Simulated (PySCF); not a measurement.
Geometries of 5 isomers of C5H6F2, from PBE0-D3(BJ)/def2-SVP geometry optimisation, gas phase (PySCF 2.14.0). One conformer each, no zero-point energy, no frequencies.

Task: Which is lowest in electronic energy at this level?
A.
```xyz
13
angstrom
C      2.221    0.512   -0.431
C      1.028    0.349    0.144
C     -0.163   -0.176   -0.545
C     -1.560    0.416   -0.243
C     -1.199   -0.936    0.201
F     -1.768   -1.999   -0.377
F     -1.019   -1.168    1.508
H      3.074    0.901    0.131
H      2.389    0.260   -1.483
H      0.897    0.606    1.202
H     -0.015   -0.502   -1.580
H     -2.254    0.514   -1.081
H     -1.612    1.199    0.518
```
B.
```xyz
13
angstrom
C      1.492    0.742    0.147
C      0.805   -0.355    0.496
C     -0.650   -0.504    0.526
C     -1.239   -1.621    0.977
C     -1.492    0.618   -0.024
F     -2.808    0.339    0.065
F     -1.272    1.764    0.666
H      1.001    1.677   -0.130
H      2.585    0.737    0.150
H      1.361   -1.251    0.795
H     -0.641   -2.454    1.356
H     -2.325   -1.725    0.980
H     -1.256    0.817   -1.086
```
C.
```xyz
13
angstrom
C      2.696    0.199    0.325
C      1.503    0.411   -0.161
C      0.305    0.627   -0.641
C     -0.762   -0.431   -0.737
C     -1.968   -0.171    0.131
F     -0.244   -1.643   -0.423
F     -1.173   -0.503   -2.036
H      3.517   -0.128   -0.322
H      2.907    0.333    1.390
H      0.023    1.623   -1.004
H     -2.703   -0.971   -0.035
H     -1.674   -0.156    1.188
H     -2.423    0.794   -0.131
```
D.
```xyz
13
angstrom
F      2.033    1.170   -0.863
C      1.524    0.221   -0.009
C      0.153   -0.166   -0.427
C     -1.090   -0.341    0.384
C     -1.060    0.667   -0.716
C     -0.459   -0.174   -1.767
F     -1.115   -1.274   -2.241
H      1.501    0.636    1.015
H      2.205   -0.647   -0.015
H     -1.062    0.052    1.408
H     -1.680   -1.257    0.264
H     -1.198    1.748   -0.671
H      0.094    0.328   -2.569
```
E.
```xyz
13
angstrom
C      2.298    0.657    0.115
C      1.203   -0.065    0.325
F      1.021   -0.695    1.490
C      0.068   -0.297   -0.620
C     -1.238    0.203   -0.090
C     -2.332   -0.505    0.169
F     -1.223    1.524    0.115
H      3.063    0.743    0.888
H      2.437    1.175   -0.834
H      0.291    0.209   -1.572
H     -0.022   -1.376   -0.820
H     -2.335   -1.583    0.010
H     -3.232   -0.019    0.549
```

Result: B. That is `C=CC(=C)C(F)F`, 3.5 kcal/mol below the next.

| SMILES | atoms numbered as above | E (Eh) | relative (kcal/mol) | relative (kJ/mol) | dipole (D) |
| --- | --- | --- | --- | --- | --- |
| C=CC(=C)C(F)F | [CH2:1]=[CH:2][C:3](=[CH2:4])[CH:5]([F:6])[F:7] | -393.07316 | 0.0 | 0.0 | 1.92 |
| C=C(F)CC(=C)F | [CH2:1]=[C:2]([F:3])[CH2:4][C:5](=[CH2:6])[F:7] | -393.06760 | 3.5 | 14.6 | 1.74 |
| C=C[C@@H]1CC1(F)F | [CH2:1]=[CH:2][C@@H:3]1[CH2:4][C:5]1([F:6])[F:7] | -393.06254 | 6.7 | 27.9 | 1.83 |
| C=C=CC(C)(F)F | [CH2:1]=[C:2]=[CH:3][C:4]([CH3:5])([F:6])[F:7] | -393.06165 | 7.2 | 30.2 | 2.12 |
| FC[C@@]12C[C@@H]1[C@@H]2F | [F:1][CH2:2][C@@:3]12[CH2:4][C@@H:5]1[C@@H:6]2[F:7] | -393.04141 | 19.9 | 83.4 | 2.08 |

As drawn, the lowest has two fluorines on one carbon and a C=C bond outside aromatic rings, which the highest lacks; the highest has a three-membered ring and a quaternary carbon, which the lowest lacks.

Cost: 5 timed runs behind this (PBE0-D3(BJ)/def2-SVP geometry optimisation; inputs of 13 atoms) needed 39 s to 2 min of wall time each (median 65 s), on one thread of Arm Neoverse N1 or Arm Neoverse V2 (where recorded). Some hosts were shared with other jobs, which can slow a run.
